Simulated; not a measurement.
Born–Oppenheimer molecular dynamics of CH$_{2}$ClNOSSi (8 atoms, charge 0, multiplicity 1). It starts from a relaxed structure.

The calculation used an electronic-structure code, UKS PBE-D4/STO-3G.

* ensemble: NVT, Langevin thermostat
* time step: 0.5 fs
* steps asked: 172
* set temperature: 200 K
* friction: 0.02 /fs
* seed: 982851

Frames 2.5 fs apart, positions in Å, forces in eV/Å.

Velocities at 15.0 fs (Å/ps):

```
N 2.47 -4.04 1.15
Si 1.38 -1.21 -1.00
Cl -2.40 -0.28 0.60
O -0.31 -4.74 2.60
C 1.47 -2.01 0.20
S 0.36 0.84 -0.14
H 11.43 5.86 27.39
H -10.76 2.98 -3.10
```

```xyz
8
Properties=species:S:1:pos:R:3:forces:R:3 time_fs=15.0 energy_less_start_eV=0.066 T=115
N -0.224 -1.527 -0.206 0.09 -0.49 0.15
Si 0.408 0.118 -0.281 0.06 0.62 1.03
Cl 0.573 0.789 -2.281 0.01 0.15 -0.52
O -1.047 1.067 0.322 -0.20 -0.01 -0.09
C -0.007 1.291 1.205 -0.06 -0.03 -0.84
S 0.331 2.210 2.461 0.23 0.05 0.46
H -0.411 -1.917 -1.174 0.06 -0.07 -0.05
H 0.554 -2.136 0.186 -0.19 -0.22 -0.15
8
Properties=species:S:1:pos:R:3:forces:R:3 time_fs=17.5 energy_less_start_eV=0.131 T=74
N -0.217 -1.536 -0.202 -0.43 1.33 1.19
Si 0.412 0.118 -0.282 -0.06 0.28 1.14
Cl 0.567 0.789 -2.279 -0.01 0.15 -0.58
O -1.048 1.056 0.330 -0.29 -0.04 -0.20
C -0.008 1.286 1.203 0.10 0.19 -0.48
S 0.331 2.212 2.461 0.17 -0.11 0.24
H -0.395 -1.917 -1.128 -0.48 -0.75 -1.95
H 0.524 -2.138 0.177 0.99 -1.05 0.64
8
Properties=species:S:1:pos:R:3:forces:R:3 time_fs=20.0 energy_less_start_eV=0.066 T=150
N -0.210 -1.542 -0.195 -0.30 -0.56 -0.78
Si 0.417 0.117 -0.281 0.02 0.07 0.99
Cl 0.562 0.791 -2.277 -0.01 0.16 -0.58
O -1.050 1.045 0.339 -0.53 -0.14 -0.47
C -0.007 1.282 1.195 0.43 0.60 0.26
S 0.332 2.214 2.460 0.08 -0.38 -0.14
H -0.416 -1.956 -1.173 0.21 0.39 0.71
H 0.536 -2.180 0.198 0.10 -0.16 0.01
8
Properties=species:S:1:pos:R:3:forces:R:3 time_fs=22.5 energy_less_start_eV=0.121 T=97
N -0.204 -1.551 -0.187 0.46 -1.67 -0.71
Si 0.423 0.115 -0.278 0.00 -0.10 0.85
Cl 0.557 0.793 -2.277 -0.02 0.14 -0.51
O -1.054 1.036 0.348 -0.49 -0.23 -0.57
C -0.003 1.279 1.189 0.48 0.85 0.62
S 0.333 2.219 2.457 0.05 -0.52 -0.34
H -0.422 -1.971 -1.183 0.45 0.63 1.34
H 0.557 -2.230 0.225 -0.93 0.91 -0.69
8
Properties=species:S:1:pos:R:3:forces:R:3 time_fs=25.0 energy_less_start_eV=0.063 T=149
N -0.199 -1.568 -0.183 0.16 0.45 0.51
Si 0.425 0.114 -0.276 -0.19 -0.43 0.84
Cl 0.554 0.795 -2.281 -0.04 0.07 -0.38
O -1.056 1.030 0.356 -0.41 -0.28 -0.61
C 0.001 1.279 1.188 0.46 0.93 0.73
S 0.337 2.225 2.454 0.05 -0.57 -0.41
H -0.399 -1.954 -1.135 -0.13 -0.22 -0.68
H 0.531 -2.228 0.210 0.11 0.05 0.00
8
Properties=species:S:1:pos:R:3:forces:R:3 time_fs=27.5 energy_less_start_eV=0.119 T=118
N -0.193 -1.587 -0.179 -0.90 2.10 0.12
Si 0.426 0.113 -0.273 -0.29 -0.73 0.79
Cl 0.549 0.797 -2.285 -0.06 0.00 -0.24
O -1.056 1.029 0.358 -0.37 -0.32 -0.59
C 0.003 1.279 1.190 0.43 0.88 0.61
S 0.344 2.230 2.447 0.06 -0.52 -0.32
H -0.380 -1.959 -1.126 -0.33 -0.37 -1.20
H 0.500 -2.234 0.196 1.45 -1.04 0.82
8
Properties=species:S:1:pos:R:3:forces:R:3 time_fs=30.0 energy_less_start_eV=0.086 T=162
N -0.193 -1.599 -0.177 -0.11 -0.15 -0.97
Si 0.429 0.112 -0.268 -0.24 -0.78 0.59
Cl 0.544 0.797 -2.292 -0.05 -0.05 -0.07
O -1.059 1.027 0.355 -0.11 -0.32 -0.39
C 0.004 1.279 1.194 0.23 0.75 0.28
S 0.352 2.235 2.442 0.06 -0.44 -0.20
H -0.365 -1.994 -1.177 0.17 0.49 0.85
H 0.513 -2.296 0.223 0.06 0.51 -0.09
8
Properties=species:S:1:pos:R:3:forces:R:3 time_fs=32.5 energy_less_start_eV=0.137 T=129
N -0.193 -1.610 -0.181 0.81 -0.89 -0.17
Si 0.431 0.111 -0.262 -0.28 -0.82 0.37
Cl 0.540 0.797 -2.300 -0.04 -0.11 0.14
O -1.063 1.024 0.351 0.19 -0.28 -0.12
C 0.004 1.278 1.199 -0.01 0.61 -0.07
S 0.361 2.241 2.437 0.03 -0.38 -0.12
H -0.348 -1.996 -1.185 0.21 0.38 0.72
H 0.537 -2.336 0.242 -0.91 1.50 -0.75
8
Properties=species:S:1:pos:R:3:forces:R:3 time_fs=35.0 energy_less_start_eV=0.107 T=147
N -0.190 -1.625 -0.184 0.29 1.39 1.18
Si 0.430 0.108 -0.254 -0.40 -1.00 0.11
Cl 0.538 0.798 -2.308 -0.04 -0.20 0.37
O -1.063 1.018 0.347 0.30 -0.18 0.07
C 0.006 1.276 1.202 -0.14 0.63 -0.14
S 0.370 2.247 2.431 -0.01 -0.41 -0.14
H -0.319 -1.970 -1.148 -0.24 -0.48 -1.49
H 0.524 -2.302 0.216 0.23 0.26 0.05
8
Properties=species:S:1:pos:R:3:forces:R:3 time_fs=37.5 energy_less_start_eV=0.124 T=125
N -0.185 -1.631 -0.183 -1.14 2.31 -0.53
Si 0.430 0.105 -0.246 -0.36 -0.92 -0.18
Cl 0.536 0.798 -2.315 -0.03 -0.27 0.57
O -1.062 1.010 0.342 0.31 -0.05 0.25
C 0.006 1.279 1.202 -0.19 0.56 -0.24
S 0.378 2.252 2.426 -0.05 -0.40 -0.15
H -0.295 -1.967 -1.174 -0.15 -0.15 -0.55
H 0.525 -2.264 0.190 1.60 -1.08 0.83
8
Properties=species:S:1:pos:R:3:forces:R:3 time_fs=40.0 energy_less_start_eV=0.089 T=147
N -0.184 -1.629 -0.182 0.43 -0.23 -0.78
Si 0.429 0.100 -0.240 -0.15 -0.49 -0.44
Cl 0.536 0.797 -2.322 -0.02 -0.31 0.71
O -1.058 1.006 0.336 0.32 0.06 0.41
C 0.008 1.288 1.200 -0.29 0.28 -0.56
S 0.385 2.257 2.420 -0.03 -0.23 0.02
H -0.281 -1.976 -1.216 0.14 0.34 0.98
H 0.601 -2.276 0.199 -0.40 0.58 -0.34
8
Properties=species:S:1:pos:R:3:forces:R:3 time_fs=42.5 energy_less_start_eV=0.125 T=123
N -0.180 -1.625 -0.182 1.47 -1.16 0.19
Si 0.431 0.094 -0.237 0.06 -0.13 -0.62
Cl 0.536 0.795 -2.328 -0.02 -0.34 0.81
O -1.050 1.003 0.332 0.13 0.14 0.42
C 0.012 1.300 1.194 -0.23 0.10 -0.63
S 0.391 2.262 2.413 -0.02 -0.13 0.10
H -0.262 -1.976 -1.203 0.02 0.23 0.40
H 0.656 -2.278 0.192 -1.41 1.29 -0.67
```

Of the whole run (86 fs, mean temperature of the second half 194 K): A run of 0.086 ps of so small a system gives no equilibrium averages. Limits of this set-up: minimal basis.

Run time: 10 min on 1 thread of Arm Neoverse V1 (shared host), peak memory 0.12 GiB.
